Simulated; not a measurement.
**Worked example: the enthalpy of C3H7Br + HI → C3H7I + HBr**

Species: C3H7Br (2-bromopropane) `CC(C)Br`, singlet; HI, singlet; C3H7I (2-iodopropane) `CC(C)I`, singlet; HBr (hydrogen bromide), singlet. The partners trade Br for I: C–Br and H–I bonds give way to C–I and H–Br.

Shapes, held fixed at every level: PBE0-D4/def2-TZVP. Programs: an electronic-structure code. The zero-point and thermal terms to 298 K, harmonic and unscaled (PBE0-D4/def2-TZVP), stand in the table.

At HF/def2-TZVPP; 1 Eh = 2625.50 kJ/mol:

| species | energy (Eh) | H(298 K) − E (kJ/mol) | tabulated ΔfH (kJ/mol) |
| --- | --- | --- | --- |
| C3H7Br | -2690.148676 | 264.0 | -99.4 |
| HI | -297.242570 | 22.7 | +26.5 |
| C3H7I | -414.388694 | 263.1 | -40.3 |
| HBr | -2573.001526 | 24.6 | -35.9 |

Question: Work out the reaction enthalpy at 298 K from the calculation and from the table of heats.

Answer: 
1. Electronic: (-414.388694) + (-2573.001526) − [(-2690.148676) + (-297.242570)] = 0.001026 Eh = +2.7 kJ/mol.
2. Zero-point and thermal: (263.1) + (24.6) − [(264.0) + (22.7)] = +1.0 kJ/mol.
3. Computed ΔH = +3.7 kJ/mol.
4. From the heats of formation (Active Thermochemical Tables, CRC Handbook of Chemistry and Physics): (-40.3) + (-35.9) − [(-99.4) + (26.5)] = -3.3 kJ/mol.
5. Computed less tabulated: +7.0 kJ/mol. Tabulated heats carry uncertainties of their own.

For atoms past krypton def2 sets carry core potentials with scalar relativity. Relativity is left out for Br unless named.

Time and hardware: 8 timed runs behind this (inputs of 2 to 11 atoms) took 0.8 s to 3.1 min of wall time each (median 63 s), on 2 to 4 threads of various AMD EPYC and Arm Neoverse processors (where recorded). Launch command of the longest: `dft run in.yaml --threads 4 --pin off --events-out ev --progress --plain --max-ram 10444MiB`. Some hosts were shared with other jobs. The program was a development build.
